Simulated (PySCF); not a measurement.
One of the candidates below gave these computed data.

All candidates are C5H10OSi2.

* Rotational structure: rotational constants A, B, C: 2.107, 0.916, 0.730 GHz [GFN2-xTB]
* Dipole: 1.34 D [PBE0/pcSseg-1]
* 13C NMR: chemical shifts (computed TMS as zero) by class: 106.1 (1 C), 84.4 (1 C), 70.7 (1 C), 22.7 (2 C) ppm [GIAO PBE0/pcSseg-1]
* NMR, other nuclei: isotropic shieldings of nuclei other than C and H, by class: 241 (1 O), 414 (1 Si), 447 (1 Si) ppm [GIAO PBE0/pcSseg-1]
* 1H NMR: chemical shifts (computed TMS as zero) by class: 4.93 (1 H), 4.78 (1 H), 4.34 (2 H), 1.97 (2 H), 1.96 (1 H), 1.83 (2 H), 0.79 (1 H) ppm [GIAO PBE0/pcSseg-1]

Gas-phase values; electronic properties from PySCF, density fitting. Levels stand in brackets. Isolated species at its GFN2-xTB geometry (one conformer only). NMR classes are plain means over equivalent atoms (diastereotopic ones count apart unless rotation or inversion swaps them), as if these changed places fast.

**Question.** Which candidate is it?
A. `CC(=O)[Si@@H]1C=CC[SiH2]1`
B. `C=C1CO[SiH2]C(=C)[SiH2]1`
C. `CC#C[Si@@H]1CC[SiH2]O1`
D. `C=C(C)[Si@@H]1C[SiH2]C1=O`
E. `C#C[SiH2][Si@H]1C[C@H](O)C1`

**Answer.** E. It is `C#C[SiH2][Si@H]1C[C@H](O)C1`. Numbering: `[CH:1]#[C:2][SiH2:3][Si@H:4]1[CH2:5][C@H:6]([OH:7])[CH2:8]1`. Its formula, C5H10OSi2, gives 3 degrees of unsaturation: 1 ring and 2 π bonds in the structure found. 5 carbons fall into 4 classes; from least to most shielded: terminal alkyne carbon [C1] (106.1 ppm), alkyne carbon [C2] (84.4 ppm), carbinol carbon (C–OH) [C6] (70.7 ppm), ring sp3 carbon bound to silicon [C5/C8] (22.7 ppm, 2 C, up to 2.1 ppm apart in this geometry). Hydrogen classes from least to most shielded: 1 H on a carbinol carbon (C–OH), C6 (4.93 ppm), 1 H on an SiH silicon, Si4 (4.78 ppm), 2 H on an SiH2 silicon, Si3 (4.34 ppm), 2 H on 2 like atoms (sp3 carbon bound to silicon), C5/C8 (1.97 ppm), 1 H on a terminal alkyne carbon, C1 (1.96 ppm), 2 H on 2 like atoms (sp3 carbon bound to silicon), C5/C8 (1.83 ppm), 1 H on an alcohol oxygen, O7 (0.79 ppm). The other shieldings belong to: 241 ppm, alcohol oxygen [O7]; 414 ppm, SiH silicon [Si4]; 447 ppm, SiH2 silicon [Si3]. By its constants the optimised geometry is an asymmetric top.

The others, at the same levels:
- `C=C1CO[SiH2]C(=C)[SiH2]1` fails: it has 5 carbon classes against 4; its computed 13C shifts are 153.1 (1 C), 152.3 (1 C), 149.9 (1 C), 135.6 (1 C), 74.4 (1 C) ppm, 1H shifts are 6.72 (1 H), 6.60 (1 H), 6.16 (1 H), 5.88 (1 H), 5.22 (2 H), 4.85 (2 H), 4.67 (2 H) ppm and rotational constant A is 1.963 GHz (against 2.107 GHz).
- `CC#C[Si@@H]1CC[SiH2]O1` fails: it has 5 carbon classes against 4; its computed 13C shifts are 112.0 (1 C), 86.7 (1 C), 11.9 (1 C), 8.5 (1 C), 5.8 (1 C) ppm, 1H shifts are 5.19 (1 H), 5.17 (1 H), 4.98 (1 H), 2.07 (3 H), 1.21 (1 H), 1.21 (1 H), 1.08 (1 H), 0.90 (1 H) ppm and rotational constant A is 2.793 GHz (against 2.107 GHz).
- `C=C(C)[Si@@H]1C[SiH2]C1=O` fails: it has 5 carbon classes against 4; its computed 13C shifts are 319.7 (1 C), 147.6 (1 C), 135.6 (1 C), 25.8 (1 C), -9.6 (1 C) ppm, 1H shifts are 6.23 (1 H), 5.82 (1 H), 5.41 (1 H), 4.96 (1 H), 4.91 (1 H), 1.91 (3 H), 1.03 (1 H), 1.02 (1 H) ppm and smallest rotational constant is 0.832 GHz (against 0.730 GHz).
- `CC(=O)[Si@@H]1C=CC[SiH2]1` fails: it has 5 carbon classes against 4; its computed 13C shifts are 244.2 (1 C), 163.3 (1 C), 136.0 (1 C), 40.9 (1 C), 21.7 (1 C) ppm, 1H shifts are 7.37 (1 H), 6.52 (1 H), 4.50 (1 H), 3.93 (1 H), 3.90 (1 H), 2.38 (3 H), 2.27 (1 H), 2.13 (1 H) ppm and rotational constant A is 2.393 GHz (against 2.107 GHz).

Each candidate is one conformer, not necessarily the lowest. Dipoles, sizes and rotational constants follow the conformer. The torsions of the flexible species, by atom-mapped SMILES:
- `[CH:1]#[C:2][SiH2:3][Si@H:4]1[CH2:5][C@H:6]([OH:7])[CH2:8]1`: C2–Si3–Si4–C5 -40°, H–O7–C6–C5 62°
- `[CH2:1]=[C:2]([CH3:3])[Si@@H:4]1[CH2:5][SiH2:6][C:7]1=[O:8]`: C1–C2–Si4–C5 -14°

The conformers of `C=C1CO[SiH2]C(=C)[SiH2]1`, `CC#C[Si@@H]1CC[SiH2]O1` and `CC(=O)[Si@@H]1C=CC[SiH2]1` aren't listed.

Cost: 5 timed runs behind this (PBE0/pcSseg-1 NMR shielding; inputs of 18 atoms) took 34 s to 2.2 min of wall time each (median 62 s), on one thread of various Arm Neoverse and Intel Xeon processors. The hosts were shared with other jobs, which can slow a run.
